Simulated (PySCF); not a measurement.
## From computed data to an observable: oscillator strength and radiative lifetime

Al2(mu-Br)2(H)4 (Al2Br2H4), SMILES [AlH2][Br].[AlH2][Br] (of the two monomers; the molecule is their bridged dimer), neutral, multiplicity 1.

Geometry optimised at PBE0-D3(BJ)/def2-SVP. The isomer is the one that the SMILES or the coordinates give; other isomers of the formula were not compared.

TDDFT-CAM-B3LYP/def2-SVPD in PySCF 2.14.0 puts the first singlet state with f over 0.02 at 7.41 eV (vertical), with the transition dipole (0.000, 0.000, 0.341) in atomic units.

Question: Find the oscillator strength, the wavelength and the radiative lifetime that this transition would have in vacuum if emission retraced absorption.

Answer: 
|μ|² = 0.1163 au, so |μ| = 0.87 D. ΔE = 7.41/27.211 = 0.2723 hartree. f = (2/3) ΔE |μ|² = 0.021 (the program prints 0.021).
λ = 1239.84/7.41 = 167 nm; ν = 59766 cm⁻¹.
Einstein's coefficient A = 0.6670 ν² f s⁻¹ (ν in cm⁻¹) = 5.0e7 s⁻¹, so τ = 1/A = 20 ns. This state is S6; the lower singlets have f = 0.000, 0.000, 0.000, 0.011, 0.000. The figure is the radiative limit of this one transition; relaxation, internal conversion, crossing to triplets and a medium change what is measured.
